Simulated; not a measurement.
A set of 12 reactions (redistribution), with CCSD(T)/CBS values in kJ/mol:

| reaction | ΔE |
| --- | --- |
| `B[SiH](C)BF` + `NC[SiH2]Cl` → `NC[SiH2]BF` + `B[SiH](C)Cl` | 9.0 |
| `C[O][Al]([F])[F]` + `COB(N)Br` → `C[O][Al]([F])[O]C` + `NB(F)Br` | 48.3 |
| `[OH][Al]([OH])[F]` + `BC(F)[SiH3]` → `[OH][Al]([OH])[SiH3]` + `BC(F)F` | 243.1 |
| `BC1=CB1` + `[SiH3]O[SiH](Cl)Cl` → `B[SiH](Cl)O[SiH3]` + `ClC1=CB1` | 239.3 |
| `[NH2][AlH][Cl]` + `CS[SiH2]S` → `[NH2][Al]([SH])[Cl]` + `CS[SiH3]` | -41.7 |
| `CO[SiH2]C` + `[AlH2][CH2][SiH3]` → `CO[SiH2]C[SiH3]` + `[CH3][AlH2]` | 5.6 |
| `[CH3][Zn-]1[O]C(C(F)(F)F)=CC(C(F)(F)F)=[O+]1` + `[CH3][Al]([F])[CH2]F` → `[CH3][Zn][CH2]F` + `[CH3][Al-]1([F])[O]C(C(F)(F)F)=CC(C(F)(F)F)=[O+]1` | -99.9 |
| `[CH3][SnH2][Cl]` + `CB[CH2][AlH2]` → `[CH3][SnH2][CH2][AlH2]` + `CBCl` | 32.9 |
| `BO[SiH2]C#C` + `[SiH3][GeH3]` → `BO[SiH3]` + `C#C[SiH2][GeH3]` | 6.0 |
| `[CH3][Zn-]1[O]C(C(F)(F)F)=CC(C(F)(F)F)=[O+]1` + `OB(F)S[SiH3]` → `[CH3][Zn][S][SiH3]` + `O[B-]1(F)OC(C(F)(F)F)=CC(C(F)(F)F)=[O+]1` | -15.7 |
| `CCB(O)OC` + `BC[SiH2]O` → `COB(O)O` + `BC[SiH2]CC` | -27.3 |
| `C[B](C)[AlH2]` + `[SiH3]SC[SiH2]Cl` → `[AlH2][SiH2]CS[SiH3]` + `CB(C)Cl` | -89.8 |

Computed with an electronic-structure code on PBE0-D4/def2-TZVP structures; ΔE is electronic, products minus reactants. CCSD(T)/CBS adds triple-zeta CCSD(T) − MP2 to the extrapolated MP2 energy (def2 sets, frozen cores). This one scheme is used for every species. Functionals use def2-TZVPP. B3LYP here is the variant with VWN-RPA as its local correlation; programs differ in this. def2 core potentials past Kr. For Br, Ge, Sn outer-core shells are correlated without core-valence functions, which leaves a few kJ/mol of doubt a bond. Scalar relativity is left out up to krypton. Each species was taken in one conformer, which may not be the lowest. Close contacts that the SMILES don't draw, and that count in the energies: S···Al 2.52 Å in `[AlH2][SiH2]CS[SiH3]`.

Give the mean, mean absolute and largest difference (level minus CCSD(T)/CBS, kJ/mol) for: r2SCAN-D4, PBE0-D4, ωB97X-V, ωB97M-V, B2PLYP, PBE, r2SCAN, PBE0, B3LYP, HF/def2-TZVPP, SCS-MP2/def2-TZVPP, CCSD/def2-TZVPP, HF/CBS(def2), MP2/CBS(def2). (Estimate.)

The program gave:
```json
{"level": "r2SCAN-D4", "mean": "-1.9", "mean absolute": "5.1", "largest": "-10.5"}
{"level": "PBE0-D4", "mean": "-4.4", "mean absolute": "6.3", "largest": "-18.7"}
{"level": "ωB97X-V", "mean": "-2.7", "mean absolute": "4.2", "largest": "-16.9"}
{"level": "ωB97M-V", "mean": "-0.9", "mean absolute": "3.3", "largest": "-7.0"}
{"level": "B2PLYP", "mean": "-0.9", "mean absolute": "2.7", "largest": "-6.0"}
{"level": "PBE", "mean": "-4.4", "mean absolute": "6.5", "largest": "-23.3"}
{"level": "r2SCAN", "mean": "-1.8", "mean absolute": "4.9", "largest": "-9.6"}
{"level": "PBE0", "mean": "-4.3", "mean absolute": "6.0", "largest": "-20.6"}
{"level": "B3LYP", "mean": "-1.5", "mean absolute": "5.2", "largest": "-12.7"}
{"level": "HF/def2-TZVPP", "mean": "-0.5", "mean absolute": "11.3", "largest": "-25.4"}
{"level": "SCS-MP2/def2-TZVPP", "mean": "-1.1", "mean absolute": "2.3", "largest": "-5.2"}
{"level": "CCSD/def2-TZVPP", "mean": "-2.5", "mean absolute": "2.8", "largest": "-9.1"}
{"level": "HF/CBS(def2)", "mean": "0.9", "mean absolute": "11.4", "largest": "27.1"}
{"level": "MP2/CBS(def2)", "mean": "1.8", "mean absolute": "4.4", "largest": "17.7"}
```

The largest T1 diagnostic in the set is 0.015, for `O[B-]1(F)OC(C(F)(F)F)=CC(C(F)(F)F)=[O+]1` (customary mark 0.02).

CCSD(T)/CBS is a level of theory with its own doubt, and the functionals carry their triple-zeta basis error, so these figures describe this set and don't rank the functionals.

Wall-clock times of runs on species here (6 to 20 atoms): PBE0-D4/def2-TZVPP single point (47 runs), 0.8 to 7.5 s each on 2 to 11 threads, plus one NVIDIA H100 GPU for 5 of the runs; r2SCAN-D4/def2-TZVPP single point (47 runs), 1.4 to 10 s each on 2 to 11 threads, plus one NVIDIA H100 GPU for 5 of the runs; B97M-V/def2-TZVPP single point (35 runs), 2.5 to 14 s each on 2 to 11 threads, plus one NVIDIA H100 GPU for 3 of the runs; wB97M-V/def2-TZVPP single point (47 runs), 3.3 to 26 s each on 2 to 11 threads, plus one NVIDIA H100 GPU for 5 of the runs; CCSD(T)/def2-TZVPP single point (44 runs), 3 s to 21 min each on 2 to 11 threads, plus one NVIDIA H100 GPU for 5 of the runs; PBE0-D4/def2-TZVP vibrational analysis (32 runs), 23 s to 3.7 min each on 2 to 4 threads. They ran on various AMD EPYC, Arm Neoverse and Intel Xeon processors (where recorded). Some hosts and some GPUs were shared with other jobs. The program was a development build.
